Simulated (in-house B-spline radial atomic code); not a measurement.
Response and correlation along the 36-electron series, closed shell [Ar] 3d10 4s2 4p6; the second-order energy is extrapolated in partial waves. Computed with a B-spline radial code for spherical atoms: relativistic RPA and second-order many-body perturbation theory on Dirac-Hartree-Fock.

| ion | Z | dipole polarisability (bohr³) | quadrupole polarisability (bohr⁵) | ratio of RPA to uncoupled dipole | second order correlation energy (Eh) | C6 of two such ions (Eh bohr⁶) |
| --- | --- | --- | --- | --- | --- | --- |
| Hg44+ | 80 | 0.032417 | 0.0032301 | 0.89962 | -2.3203 | 0.0093189 |
| Tl45+ | 81 | 0.030429 | 0.0029069 | 0.90093 | -2.3263 | 0.0084406 |
| Pb46+ | 82 | 0.028587 | 0.0026198 | 0.90226 | -2.3324 | 0.0076557 |
| Bi47+ | 83 | 0.026877 | 0.0023643 | 0.90359 | -2.3384 | 0.0069532 |
| Po48+ | 84 | 0.02529 | 0.0021365 | 0.90492 | -2.3443 | 0.0063234 |
| At49+ | 85 | 0.023814 | 0.0019331 | 0.90627 | -2.3503 | 0.0057579 |
| Rn50+ | 86 | 0.022441 | 0.0017514 | 0.90762 | -2.3562 | 0.0052492 |
| Fr51+ | 87 | 0.021161 | 0.0015885 | 0.90898 | -2.3621 | 0.004791 |
| Ra52+ | 88 | ? | ? | ? | ? | ? |
| Ac53+ | 89 | 0.018853 | 0.0013112 | 0.91171 | -2.3741 | 0.0040044 |
| Th54+ | 90 | 0.017813 | 0.0011932 | 0.91308 | -2.3801 | 0.0036667 |
| Pa55+ | 91 | 0.016839 | 0.0010869 | 0.91445 | -2.3861 | 0.0033609 |
| U56+ | 92 | ? | ? | ? | ? | ? |
| Np57+ | 93 | ? | ? | ? | ? | ? |
| Pu58+ | 94 | 0.014275 | 0.00082644 | 0.91858 | -2.4045 | 0.002603 |

Question: Fill in the row of Ra52+.

Answer: dipole polarisability (bohr³): 0.019967; quadrupole polarisability (bohr⁵): 0.0014424; ratio of RPA to uncoupled dipole: 0.91034; second order correlation energy (Eh): -2.3681; C6 of two such ions (Eh bohr⁶): 0.0043777.

Question: Fill in the row of U56+.

Answer: dipole polarisability (bohr³): 0.015928; quadrupole polarisability (bohr⁵): 0.00099112; ratio of RPA to uncoupled dipole: 0.91582; second order correlation energy (Eh): -2.3922; C6 of two such ions (Eh bohr⁶): 0.0030835.

Question: Fill in the row of Np57+.

Answer: dipole polarisability (bohr³): 0.015075; quadrupole polarisability (bohr⁵): 0.00090457; ratio of RPA to uncoupled dipole: 0.9172; second order correlation energy (Eh): -2.3982; C6 of two such ions (Eh bohr⁶): 0.0028318.

Question: How fast does the dipole polarisability fall along the series?

Answer: From 0.03242 to 0.01428 bohr³; a fit of its logarithm against log Z from Z = 80 to 94 has slope -5.08.

Run times: 15 timed runs behind this needed 3.5 to 17 s of wall time each (median 5.4 s), on one thread (processor not recorded).
